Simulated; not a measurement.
All-electron atom: the hafnium ion Hf+ in [Xe] 4f14 5d1 6s2. Method: Dirac Kohn-Sham, LDA (Slater exchange, Perdew-Zunger correlation), spin-unpolarised, spherical densities, finite nucleus; open shells fill j = l - 1/2 first; Fermi nuclear charge, rms radius 5.347 fm; computed with a radial shooting solver on a logarithmic mesh with Libxc functionals.

Normalised radial functions P(r) = r R(r) (large component), r in bohr:

```
   r/bohr * 4f5/2 (the largest magnitude, 1.23, reaches the edge; | marks zero)
 0.001757 *
   0.0024 *
 0.003279 *
 0.004479 *
  0.00612 *
  0.00836 *
  0.01133 *
  0.01548 *
  0.02115 *
  0.02889 *
  0.03947 *
  0.05392 |*
  0.07307 |  *
  0.09983 |      *
   0.1364 |             *
   0.1863 |                        *
   0.2545 |                                      *
   0.3477 |                                                  *
   0.4713 |                                                      *
   0.6439 |                                                *
   0.8796 |                                   *
    1.202 |                     *
    1.642 |          *
    2.225 |    *
     3.04 |*
    4.153 *
    5.673 *
     7.75 *
    10.59 *
```

4f5/2: eigenvalue -27.206 eV, 0 radial nodes, <r> = 0.669 bohr, 90 % of the charge inside 1.13 bohr.

The run behind this took 0.21 s of wall time on one thread (processor not recorded).
